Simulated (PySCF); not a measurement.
Species: C₇H₅FO.
Bonds: O1–C2 (double), C2–C3, C3–C4 (aromatic), C4–C5 (aromatic), C5–C6 (aromatic), C6–F7, C6–C8 (aromatic), C8–C9 (aromatic), C3–C9 (aromatic). Hydrogens: H10 on C2; H11 on C4; H12 on C5; H13 on C8; H14 on C9.

NICS = −σ at a ghost point: NICS(0) at the centroid of the ring atoms, NICS(1) 1 Å to either side along the normal of their mean plane, zz for the tensor component along that normal. Level: GIAO PBE0/pcSseg-1 (PySCF, non-relativistic, gas phase) on the GFN2-xTB geometry, one conformer.

Ring bond lengths (Å), with Mayer bond orders in brackets: C3–C4 1.397 (1.37), C4–C5 1.379 (1.44), C5–C6 1.386 (1.40), C6–C8 1.386 (1.42), C8–C9 1.381 (1.43), C9–C3 1.395 (1.35).

**Question.** Give the NICS values of each ring in ppm.

**Answer.** 
| ring | type | NICS(0) | NICS(1), two faces | NICS(1)zz, two faces | rms pucker (Å) | centre to ring atoms, mean (Å) |
| --- | --- | --- | --- | --- | --- | --- |
| C3–C4–C5–C6–C8–C9 | 6-membered carbocycle; formal bonds all aromatic | -9.5 | -11.2 / -11.2 | -26.7 / -26.7 | 0.00 | 1.39 |

**Question.** What can be read from them?

**Answer.** 
- C3–C4–C5–C6–C8–C9: mean NICS(1)zz -26.7 ppm, shielded, aromatic by this magnetic criterion (flat ring, no four-coordinate atom).

**Question.** What does the geometric index give? Use HOMA with the parameters of Krygowski (1993).

**Answer.** 
- C3–C4–C5–C6–C8–C9: HOMA 0.99 = 1 − EN − GEO, with mean bond length 1.387 Å, EN = α(Ropt − mean)² = 0.000 and GEO = α × variance = 0.011. The geometric and the magnetic index point the same way.

**Question.** What is the mean of the two in-plane components of NICS at the second NICS(1) probe listed for ring C3–C4–C5–C6–C8–C9, 1 Å off the ring?

**Answer.** The isotropic value is a third of the trace: (3 × -11.2 − (-26.7))/2 = -3.4 ppm.

**Question.** Give the inner angles of the rings and the Hirshfeld charges of the ring atoms.

**Answer.** 
- C3–C4–C5–C6–C8–C9: C3 119.7° (-0.026 e), C4 120.5° (-0.024 e), C5 118.5° (-0.058 e), C6 122.3° (+0.105 e), C8 118.7° (-0.063 e), C9 120.3° (-0.030 e); sum 720.0° against 720° for a flat convex ring.

**Question.** How shielded are the nuclei of the rings and their hydrogens (means over atoms taken as equivalent)?

**Answer.** 
| atoms | environment | σ isotropic (ppm) | principal values of the symmetric part, first atom (ppm) |
| --- | --- | --- | --- |
| C3 | substituted aromatic carbon | 49.8 | -35.9, 16.3, 168.9 |
| C4 (×2) | aromatic CH carbon | 47.5 | -55.5, 19.4, 185.6 |
| C5 (×2) | aromatic CH carbon | 65.0 | -21.1, 46.5, 168.4 |
| C6 | aromatic C–F carbon | 9.9 | -80.8, 27.9, 82.7 |
| H11 (×2) | aromatic hydrogen | 23.44 | 19.0, 23.5, 26.7 |
| H12 (×2) | aromatic hydrogen | 24.19 | 20.5, 24.7, 27.4 |

Conformer computed: `[O:1]=[CH:2][c:3]1[cH:4][cH:5][c:6]([F:7])[cH:8][cH:9]1`: O1–C2–C3–C4 0°.

The PBE0/pcSseg-1 NMR shielding run behind this (14 atoms in its input) took 26 s (wall time) on one thread (processor not recorded).
